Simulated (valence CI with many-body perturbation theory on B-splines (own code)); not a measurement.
# Sg³⁵⁺: magnetic and hyperfine properties of the levels

Calculated by relativistic CI+MBPT: three valence electrons over a frozen Dirac-Fock core [Xe] 4f14, a basis of 7 s, 7 p, 8 d, 6 f, 4 g, 1 h functions for each j, with the one-electron correlation potential Σ1 (screened to all orders), the two-electron term Σ2, the three-electron term Σ3, Breit, model QED; selected single and double excitations, second order for the rest, scaled by the run's own slope (own B-spline code, finite nucleus).

The last digits are not significant, and no measured levels were compared; by estimate large intervals hold to a few tenths of a per cent, small ones and those within an open d or f shell to about a per cent. The list stops below the first excitations out of the core.

A/g_I is the dipole constant over the nuclear g factor μ/I (μ in nuclear magnetons, uniformly magnetised nucleus), B/Q the quadrupole constant per barn. Both hold the static response of the core; the bare values leave it out. Large factors of s and p1/2 electrons are usually good to 5 to 10 %; those of open d and f shells near neutrality can be off by tens of per cent, and small factors of p3/2, d and f electrons come from cancelling terms and can be off by a factor of two or in sign, in half-filled shells by more. B is blank for J = 1/2, where it vanishes, and for nearly pure S terms. Energies count from the lowest level.

Levels are named by their leading jj configuration (3d3/2^4 stands for four electrons in 3d with j = 3/2), which in mixed levels can hold well under half, so a name can repeat and another be missing. Letters in brackets count levels of one name in rising energy.

```tsv
Level	E (eV)	g	A/g_I (MHz)	A/g_I bare	B/Q (MHz/b)	B/Q bare
(5d3/2^3) J=3/2	0.000	0.746	30200	29100	-23700	-22000
(5d3/2^2 5d5/2) J=5/2 [a]	26.007	1.062	15000	16100	-13000	-12300
(5d3/2^2 5d5/2) J=3/2	27.563	1.168	10600	12800	-3080	-2790
(5d3/2^2 5d5/2) J=7/2	29.188	1.039	16700	17900	9220	8140
(5d3/2^2 5d5/2) J=9/2	29.189	1.033	17300	18500	23400	20800
(5d3/2^2 5d5/2) J=1/2	29.190	1.799	-21000	-14600		
(5d3/2^2 5d5/2) J=5/2 [b]	35.998	1.222	8140	10700	38100	34500
(5d3/2 5d5/2^2) J=7/2 [a]	54.652	1.137	10900	12400	-4850	-4610
(5d3/2 5d5/2^2) J=9/2	56.238	1.136	11800	13500	4460	3590
(5d3/2 5d5/2^2) J=3/2 [a]	57.341	1.109	13700	15500	-21100	-19300
(5d3/2 5d5/2^2) J=1/2	58.209	1.531	-11300	-7500		
(5d3/2 5d5/2^2) J=5/2 [a]	58.362	1.327	411	3100	24300	22100
(5d3/2 5d5/2^2) J=11/2	59.039	1.088	14000	15500	45100	41300
(5d3/2 5d5/2^2) J=5/2 [b]	61.268	1.083	15300	16900	-8880	-8110
(5d3/2 5d5/2^2) J=7/2 [b]	61.323	1.084	14700	16200	9870	9330
(5d3/2 5d5/2^2) J=3/2 [b]	67.119	0.863	26700	26900	30300	27800
(5d5/2^3) J=9/2	84.841	1.175	8820	10600	2040	1920
(5d5/2^3) J=3/2	88.429	1.164	9150	10800	909	844
(5d5/2^3) J=5/2	91.428	1.177	8810	10700	1830	1720
```

Time and hardware: the calculation behind this took 57 s on one thread of Intel Xeon at 2.3 GHz. The host was shared with other jobs.
